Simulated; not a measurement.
Pulling on the Zn1–H2 bond in FHZn (SMILES [F][ZnH]) (multiplicity 1 held, fragments rigid). Energies count from the point at 1.505 Å.
Geometry at that point (charge 0, multiplicity 1):
```
atom   x (Å)   y (Å)    z (Å)
----  ------  ------  -------
Zn    0.0000  0.0000  -0.3581
H     0.0000  0.0000  -1.8636
F     0.0000  0.0000   1.4008
```

R- and RO- levels are restricted; in cc, def2 and unpolarised 6-31G sets they are followed outwards from rest. Active spaces are followed from a long bond inwards. Curves can end on different states.

Correlated levels freeze the cores.

Codes used: unnamed code (Gaussian basis) for Hartree–Fock, density functionals and correlated methods.

R-PBE/def2-TZVPP gives 107.77 kcal/mol for the energy at R = 4.817 Å.

Problem. How do the other levels lie against it? Give each less PBE: R-r2SCAN/def2-TZVPP, R-B3LYP/def2-TZVPP, R-wB97X-V/def2-TZVPP, R-MP2/def2-TZVPP, R-CCSD(T)/def2-TZVPP, SC-NEVPT2 on CASSCF(2,2)/def2-TZVPP, FIC-MRCISD+Q on CASSCF(2,2)/def2-TZVPP.

Solution. R-r2SCAN/def2-TZVPP 9.60; R-B3LYP/def2-TZVPP 8.85; R-wB97X-V/def2-TZVPP 37.00; R-MP2/def2-TZVPP 11.57; R-CCSD(T)/def2-TZVPP -34.71; SC-NEVPT2 on CASSCF(2,2)/def2-TZVPP -30.04; FIC-MRCISD+Q on CASSCF(2,2)/def2-TZVPP -26.89 kcal/mol. 4 of 7 lie above PBE; the widest gap is to R-wB97X-V/def2-TZVPP. With the bond pulled this far, coupled cluster on a closed-shell reference breaks down, so the R-CCSD(T) value, which falls below both multireference levels, reflects a failure of the method and is not the bond's true energy.

Doubts at one or more of the structures used: a restricted determinant that unrestricted orbitals would lower (R-PBE/def2-TZVPP, R-r2SCAN/def2-TZVPP, R-B3LYP/def2-TZVPP, R-wB97X-V/def2-TZVPP, R-MP2/def2-TZVPP, R-CCSD(T)/def2-TZVPP); other coupled-cluster roots lie near (R-CCSD(T)/def2-TZVPP); T1 above 0.05 (R-CCSD(T)/def2-TZVPP).

The program is a first-principles code.
